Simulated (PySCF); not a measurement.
C4H5NSi, SMILES C#C[C@@H]([SiH3])C#N. Heavy atoms are numbered as in [CH:1]#[C:2][C@@H:3]([SiH3:4])[C:5]#[N:6]. Hydrogens are named by the atom that carries them.

Coordinates come from a ωB97X-D3(BJ)/def2-SVP optimisation. The structure was generated by enumeration; whether it is a known compound was not checked.

Computed with PySCF with r2SCAN/def2-TZVP.

ESP charges are fitted to the potential on shells at 1.4 to 2.0 van der Waals radii. Atomic charges (e), one atom of each kind:

| atom | ESP fit | Löwdin | IAO | meta-Löwdin |
|---|---|---|---|---|
| C1 (CH) | -0.50 | -0.07 | -0.23 | -0.20 |
| C2 | 0.15 | -0.11 | -0.03 | -0.04 |
| C3 (CH) | -0.29 | -0.32 | -0.41 | -0.31 |
| Si4 (SiH3) | 0.27 | 0.37 | 0.68 | 0.54 |
| C5 | 0.39 | -0.19 | 0.14 | 0.11 |
| N6 | -0.45 | 0.06 | -0.24 | -0.22 |
| H on C1 | 0.34 | 0.14 | 0.21 | 0.18 |
| H on C3 | 0.20 | 0.20 | 0.21 | 0.18 |
| H on Si4 | -0.02 | -0.02 | -0.10 | -0.07 |

Computed Mayer and Wiberg (Löwdin basis) orders of the bonds:
| bond | Mayer | Wiberg |
|---|---|---|
| C1–C2 | 2.75 | 2.93 |
| C2–C3 | 1.22 | 1.25 |
| C3–Si4 | 0.91 | 0.97 |
| C3–C5 | 1.02 | 1.26 |
| C5–N6 | 3.00 | 3.31 |
